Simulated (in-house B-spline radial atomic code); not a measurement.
# BP86 excitations of No²⁺

Method: BP86. Computed with an all-electron radial atomic-structure program (B-spline basis): linear response of the closed shell [Rn] 5f14 with the functional's adiabatic kernel; scalar-relativistic (spin-free one-electron X2C), finite nucleus, no spin-orbit coupling, no double excitations, S, P, D and F terms only; shells from n = 4 respond. Only terms of natural parity with L up to 3 were computed.

Spin-orbit coupling is strong here, so these LS terms don't match observed levels.

Command:
```bash
python run_td.py task.json out
```
Settings (radii: box in bohr, nucleus in fm):
```
Z                        102
electrons                100
configuration            [Rn] 5f14
hamiltonian              x2c
method                   b88,p86
box_radius               29.48
rms_radius               5.89892
intervals                72
```

Cost of the run: 13 s on 1 thread of Arm Neoverse N1 (shared host).

The lowest states, in the order of their Tamm-Dancoff energies; the method's threshold (minus the highest occupied level) is 20.806 eV. Labels give the largest channel, * marks a mixed state, and oscillator strengths are full-response dipole values. Semilocal kernels can invert the small singlet-triplet splittings of Rydberg terms. Energies in eV:

| state | full response | Tamm-Dancoff | oscillator strength |
| --- | --- | --- | --- |
| 5f → 7s 3F | 4.885 | 4.895 | - |
| 5f → 7s 1F | 5.020 | 5.024 | - |
| 5f → 6d 3P | 7.461 | 7.520 | - |
| 5f → 6d 3F | 7.751 | 7.776 | - |
| 5f → 6d 1F | ? | ? | - |
| 5f → 6d 1P | 9.319 | 9.718 | 0.287 |
| 5f → 7p 3D | 10.814 | 10.819 | - |
| 5f → 7p 1D | 10.977 | 10.988 | - |
| 5f → 8s 3F | 14.253 | 14.254 | - |
| 5f → 8s 1F | ? | ? | - |
| 5f → 7d 3P | 15.532 | 15.538 | - |
| 5f → 7d 3F | 15.558 | 15.560 | - |
| 5f → 7d 1F | 15.618 | 15.620 | - |
| 5f → 7d 1P | 15.771 | 15.823 | 0.00601 |
| 5f → 8p 3D | 16.061 | 16.062 | - |
| 5f → 8p 1D | 16.112 | 16.115 | - |
| 5f → 6f 3S | 16.792 | 16.793 | - |
| 5f → 6f 3D | 16.805 | 16.805 | - |
| 5f → 6f 1D | 16.822 | 16.824 | - |

**Question.** Where does 5f → 6d 1F lie?

**Answer.** At 8.215 eV in full response, 8.230 eV in Tamm-Dancoff.

**Question.** Where does 5f → 8s 1F lie?

**Answer.** At 14.280 eV in full response, 14.281 eV in Tamm-Dancoff.

**Question.** How large is the singlet-triplet splitting of 5f → 7s (F terms) in Tamm-Dancoff?

**Answer.** 0.13 eV, from the unrounded values.

**Question.** What polarisabilities and dispersion coefficient does the method give?

**Answer.** Dipole 8.733 bohr³, quadrupole 22.06 bohr⁵, C6 61.79 hartree·bohr⁶ for two such species.
